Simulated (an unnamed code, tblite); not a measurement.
Series CpTiX3: gap (eV) at several levels, gas phase, relaxed structures; the unnamed code, xTB through tblite. Names give formal oxidation states. The structures are stationary points that may keep the symmetry of their start.

```
                species    state           geometry  GFN2-xTB  PBE-D4/def2-SVP  PBE-D4/def2-TZVP  r2SCAN-D4/def2-TZVP  PBE0-D4/def2-SVP  PBE0-D4/def2-TZVP
 TiCp(NH2)3 (C5H11N3Ti)  singlet  B3LYP-D4/def2-SVP      2.50             3.73              3.78                 4.11              5.97               5.97
TiCp(OEt)3 (C11H20O3Ti)  singlet    PBE-D4/def2-SVP      2.89             3.58              3.61                 3.93              5.76               5.82
```

Problem. Estimate the rows for TiCpF3 (C5H5F3Ti) (singlet, r2SCAN-D4/def2-SVP geometry).

Solution. 
```csv
species,state,geometry,GFN2-xTB,PBE-D4/def2-SVP,PBE-D4/def2-TZVP,r2SCAN-D4/def2-TZVP,PBE0-D4/def2-SVP,PBE0-D4/def2-TZVP
TiCpF3 (C5H5F3Ti),singlet,r2SCAN-D4/def2-SVP,2.60,3.77,3.75,4.03,5.85,5.89
```

Over the 3 species that have every level, the mean is 2.66 at GFN2-xTB, 3.69 at PBE-D4/def2-SVP, 3.71 at PBE-D4/def2-TZVP, 4.03 at r2SCAN-D4/def2-TZVP, 5.86 at PBE0-D4/def2-SVP, 5.89 at PBE0-D4/def2-TZVP. Orbital gaps grow with the share of exact exchange and aren't one observable across functionals.

Hardware: 46 timed runs behind this (inputs of 14 to 35 atoms), on 1 to 4 threads of various AMD EPYC and Arm Neoverse processors, plus one NVIDIA H100 GPU for 13 of the runs. The unnamed code was a development build.
